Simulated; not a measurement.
Fe16+, 10 electrons, occupied as [Ne]. Calculated with a radial shooting solver on a logarithmic mesh with Libxc functionals: non-relativistic Kohn-Sham, PBE, spin-unpolarised, spherical densities, point nucleus.

Normalised radial functions P(r) = r R(r), r in bohr:

r             1s
0.001936  0.4796
0.002709  0.6577
0.003761  0.8884
0.005263  1.1955
0.007364  1.5840
0.01022   2.0416
0.01431   2.5699
0.02002   3.1018
0.02779   3.5230
0.03889   3.7053
0.05441   3.4837
0.07554   2.8245
0.1057    1.8441
0.1479    0.8967
0.2053    0.2997
0.2873    0.0560
0.4021    0.0048
0.5582    0.0002
0.781     0.0000
1.093     0.0000
1.517     0.0000
2.123     0.0000

1s: eigenvalue -7481.1 eV, 0 radial nodes, <r> = 0.0591 bohr, 90 % of the charge inside 0.105 bohr.

The calculation behind this needed 0.06 s (wall time) on one thread (processor not recorded).
